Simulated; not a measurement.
def2 core potentials replace the inner electrons of Sn.

Cartesian coordinates (Å):
```xyz
27

Sn    -1.0250     0.6449    -0.2459
Sn    -0.9437    -1.8662    -3.1015
Sn    -4.1485     0.0477    -2.3569
Sn    -2.9312    -2.6398     0.0517
S      0.4379    -0.2522    -1.9574
S     -2.9496     1.7848    -1.1827
S     -1.6652    -1.0542     1.3598
S     -4.9523    -1.6718    -0.8597
S     -1.5877    -3.6968    -1.6573
S     -2.8579    -0.8608    -4.1876
H      0.0095    -2.5442    -4.3435
H     -5.5292     0.7742    -3.0476
H     -3.4289    -3.8776     1.1154
C      0.1647     2.0828     0.8454
C      1.4624     1.4528     1.2229
C      1.5890     0.7320     2.4188
C      2.7873     0.1048     2.7474
C      3.8797     0.1815     1.8845
C      3.7640     0.8905     0.6900
C      2.5663     1.5189     0.3613
H     -0.4414     2.3781     1.7136
H      0.2827     2.9491     0.1791
H      0.7346     0.6605     3.0976
H      2.8675    -0.4498     3.6852
H      4.8194    -0.3121     2.1422
H      4.6135     0.9548     0.0060
H      2.4821     2.0682    -0.5805
```
Charge 0, spin multiplicity 1.

What is the computed HOMO–LUMO gap, total energy, HOMO, dipole moment and LUMO (CAM-B3LYP-D3(BJ)/def2-SVP // PBE0-D3(BJ)/def2-SVP)?


```
Quantity               Value
-------------  -------------
HOMO–LUMO gap        7.12 eV
total energy   -3518.3698 Ha
HOMO                -8.00 eV
dipole moment         1.40 D
LUMO                -0.89 eV
```
